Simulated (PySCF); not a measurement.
**[Cu(NCH)6]2+: axial bond length varied**

[Cu(NCH)6]2+ holds Cu(II), d9, at total charge +2. The structure is a model geometry with rigid ligands and bond lengths from ionic radii, not a minimum; coordination octahedral, point group Oh, metal–donor distances 2.15 Å.

```
19

Cu    0.000    0.000    0.000
N     0.000    0.000    2.150
C     0.000    0.000    3.300
H     0.000    0.000    4.380
N     0.000    0.000   -2.150
C     0.000    0.000   -3.300
H     0.000    0.000   -4.380
N     2.150    0.000    0.000
C     3.300    0.000    0.000
H     4.380    0.000    0.000
N    -2.150    0.000    0.000
C    -3.300    0.000    0.000
H    -4.380    0.000    0.000
N     0.000    2.150    0.000
C     0.000    3.300    0.000
H     0.000    4.380    0.000
N     0.000   -2.150    0.000
C     0.000   -3.300    0.000
H     0.000   -4.380    0.000
```

Method (PySCF 2.14, density fitting): CASSCF(9,5) with orbitals averaged over all microstates of the shell, strongly contracted NEVPT2 on the averaged canonical orbitals; basis x2c-TZVPall on the metal, x2c-SVPall elsewhere; spin-free X2C; gas phase; spin-orbit coupling by state interaction with the mean-field operator over all roots.

The two bonds along z are scaled, the others stay.

| axial bond length | group | ground | next state (NEVPT2) / cm⁻¹ | orbital energies above the lowest (NEVPT2 fit) / cm⁻¹ | μeff(300 K) / μB |
| --- | --- | --- | --- | --- | --- |
| 1.935 Å | D4h | 2A1g (from 2Eg) | 2B1g (from 2Eg) 4997 | 0 289 289 7834 12832 | 1.97 |
| 2.042 Å | D4h | 2A1g (from 2Eg) | 2B1g (from 2Eg) 2295 | 0 167 167 7822 10117 | 2.03 |
| 2.150 Å | Oh | 2Eg | 2T2g 7840 | 0 0 0 7840 7840 | 2.12 |
| 2.257 Å | D4h | 2B1g (from 2Eg) | 2A1g (from 2Eg) 1910 | 0 0 193 6159 8069 | 2.11 |
| 2.365 Å | D4h | 2B1g (from 2Eg) | 2A1g (from 2Eg) 3474 | 0 0 389 4838 8312 | 2.10 |
| 2.580 Å | D4h | 2B1g (from 2Eg) | 2A1g (from 2Eg) 5754 | 0 0 752 3027 8781 | 2.09 |

At 2.150 Å the ground state is orbitally degenerate, so the regular structure would distort there (Jahn–Teller).

NEVPT2 lifts 2T2g from 5727 to 7840 cm⁻¹; on the d shell alone it tends to overshoot states that fill the eg-type orbitals.

Time and hardware: 6 timed runs behind this (inputs of 19 atoms) took 32 to 39 s of wall time each (median 34 s), on one thread of Arm Neoverse V1. The hosts were shared, so the times are rough.
